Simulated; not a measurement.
A geometry optimisation was started from the structure below. SiH(OH)3, start shape: tetrahedral; pre-relaxed with PBE/def2-TZVP. The geometry shown is the pre-relaxed one.

```xyz
8

Si    -0.1662     0.0000     0.3412
H     -0.2371     0.0000     1.8217
O      1.3872     0.0000    -0.2527
H      2.1086     0.0000     0.3924
O     -0.9300     1.3741    -0.1620
H     -0.6163     1.7700    -0.9893
O     -0.9300    -1.3741    -0.1620
H     -0.6163    -1.7700    -0.9893
```
Charge 0, spin multiplicity 1.

Q: Where does a relaxation with frozen-core MP2/def2-TZVP, restricted take it?

A: After 7 energy evaluations the energy has fallen by 0.34 kcal/mol and the intended bonds are there, in a shape that is tetrahedral. The end point (Cs): saddle of order 2, 268i, 140i cm⁻¹. The lowest imaginary mode moves mainly H4, H6, H8. The symmetry of the start probably held the run here.
Followed downhill from there, the structure relaxes by a further 2.18 kcal/mol and now the bonds are those of the previous point, in a shape that is tetrahedral (now against before: another conformation, H–O–Si–O torsions 25/46/66/72/148/174° against 27/93/118°). The end point (C1): minimum.

Final distances Si1–H2 1.468 Å, Si1–O3 1.647 Å, Si1–O5 1.639 Å, Si1–O7 1.636 Å; angles at Si1 104, 105, 109, 111, 114, 115°.

Bonds are judged by distance (1.2 times the sum of covalent radii, 1.32 for bridging hydrogen, 1.5 where pieces are held stiffly; atoms across a flat four-ring of two O, N, S or halogen bridges, and doubly bridged s-block atoms, are not joined).
